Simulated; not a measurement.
Ionisation of neutral plutonium, [Rn] 5f6 7s2, to [Rn] 5f6 7s1 as the strength of local exchange is varied. Method: Dirac Kohn-Sham, Slater X-alpha exchange (alpha = 2/3 is LDA exchange), no correlation, spin-unpolarised, spherical densities, finite nucleus; open shells are shared between the two j in proportion to 2j + 1; Fermi nuclear charge, rms radius 5.8948 fm; computed with a radial shooting solver on a logarithmic mesh with Libxc functionals.

\begin{tabular}{lrrrrr}
alpha & E(Pu) (hartree) & exchange (hartree) & IE (eV) & -e of the level emptied (eV) & <r> of it (bohr) \\ \hline
0.667 & -29645.1894 & -473.4350 & 5.712 & 3.228 (7s1/2) & 4.188 \\
0.79 & -29732.6298 & -562.4764 & 6.289 & 3.743 (7s1/2) & 4.065 \\
0.818 & -29752.5727 & -582.8199 & 6.428 & 3.869 (7s1/2) & 4.037 \\
0.907 & -29816.0550 & -647.6654 & 6.883 & 4.290 (7s1/2) & 3.948 \\
0.924 & -29828.1968 & -660.0832 & 6.972 & 4.373 (7s1/2) & 3.931 \\
0.926 & -29829.6256 & -661.5448 & 6.983 & 4.383 (7s1/2) & 3.929 \\
0.976 & -29865.3683 & -698.1295 & 7.250 & 4.633 (7s1/2) & 3.881 \\
\end{tabular}

NIST Atomic Spectra Database: 6.026 eV (measured). The Delta-SCF value meets it near alpha = 0.73. Spin polarisation and multiplet splitting are left out, so open shells lie too high by an amount that depends on their filling. Sharing an open shell by 2j + 1 raises it above the true ground level by a part of the spin-orbit splitting, which enters the differences from NIST.

Beside tabulated values, note that spin-unpolarised runs miss the spin-polarisation part of the exchange energy of open shells.

Run times: 14 timed runs behind this needed 0.25 to 0.32 s of wall time each (median 0.26 s), on one thread (processor not recorded).
